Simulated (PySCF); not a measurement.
15N chemical shifts

- geometry from GFN2-xTB
- GIAO PBE0/pcSseg-1 shieldings
- run in PySCF 2.14.0 with density-fitted response routines
- no solvent, one averaged value for each set of equivalent atoms, non-relativistic, one conformer

Shieldings were converted by a linear fit to measured shifts: 15N (scatter 6.3 ppm rms vs CH3NO2, solution or neat liquid). A few per cent of atoms miss by over 2 rms, more outside the fitted compound classes.

(1) Give the 15N shifts of `CC(=O)c1nnco1`, `CC(C)=C(C)C#N`, `O=Cc1snnc1[SiH3]`.

(2) Match the shifts -32.4, -122.3, -377.4 ppm to `C=CC(=C)/C=N\C`, `C#C[Si@](N)(C=C)[SiH2]O`, `N#C[C@H]1C[Si@@H](O[SiH3])C1`.

## Answers

(1) 
```
                                        compound                             environment  δ (ppm)
[CH3:1][C:2](=[O:3])[c:4]1[n:5][n:6][cH:7][o:8]1  N5: pyridine-type nitrogen of an azole    -47.1
[CH3:1][C:2](=[O:3])[c:4]1[n:5][n:6][cH:7][o:8]1  N6: pyridine-type nitrogen of an azole    -63.0
                                   CC(C)=C(C)C#N                        nitrile nitrogen   -103.6
 [O:1]=[CH:2][c:3]1[s:4][n:5][n:6][c:7]1[SiH3:8]  N6: pyridine-type nitrogen of an azole     57.7
 [O:1]=[CH:2][c:3]1[s:4][n:5][n:6][c:7]1[SiH3:8]  N5: pyridine-type nitrogen of an azole     54.9
```

(2) -32.4: C=CC(=C)/C=N\C (imine nitrogen); -122.3: N#C[C@H]1C[Si@@H](O[SiH3])C1 (nitrile nitrogen); -377.4: C#C[Si@](N)(C=C)[SiH2]O (nitrogen bonded to Si, 2 H).

Cost: 6 timed runs behind this (PBE0/pcSseg-1 NMR shielding; inputs of 12 to 17 atoms) took 19 to 64 s of wall time each (median 46 s), on one thread of Arm Neoverse V2 or Intel Xeon at 2.7 GHz (where recorded). Some hosts were shared with other jobs.
